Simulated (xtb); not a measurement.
xtb input:

```bash
xtb mol.xyz --gfn 2 --sp --chrg 1 --uhf 1
```
mol.xyz:
```
7

C      1.23448314     0.05287386    -0.04170676
C     -0.00215821    -0.19324077     0.36534248
O     -1.09840245     0.16637655    -0.36650046
H      1.43068242     0.55386564    -0.97988651
H      2.07052958    -0.24969872     0.56997192
H     -0.20832812    -0.69551305     1.30547308
H     -1.89961387    -0.09746483     0.09463082
```

Q: Which total energy does the run end on?

A: -9.80459 Eh (GFN2-xTB).
